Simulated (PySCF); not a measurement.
CH6AlClO, neutral, multiplicity 1. Atoms are numbered in the order given.

```xyz
10

Al     1.0750     0.1468     0.3489
H      1.0718     0.5581     1.8879
H      2.2827     0.5417    -0.6111
Cl     0.0364    -1.6908    -0.0582
C     -1.6511     1.3934    -0.0963
O     -0.2627     1.3779    -0.4293
H     -1.8325     2.0083     0.7976
H     -1.9252     0.3504     0.1036
H     -2.2344     1.7661    -0.9493
H      0.0519     2.2271    -0.7626
```

Geometry optimised at PBE0-D3(BJ)/def2-SVP.

Level of theory: PySCF with PBE/def2-TZVP.

ESP charges are fitted to the potential on shells at 1.4 to 2.0 van der Waals radii. Atomic charges (e):

```tsv
atom	ESP fit	meta-Löwdin	Löwdin
Al1	0.55	0.48	-0.40
H2	-0.24	-0.16	-0.12
H3	-0.24	-0.16	-0.12
Cl4	-0.31	-0.39	0.20
C5	-0.20	-0.15	-0.32
O6	-0.43	-0.41	0.19
H7	0.13	0.13	0.12
H8	0.15	0.16	0.13
H9	0.13	0.13	0.12
H10	0.45	0.37	0.21
```
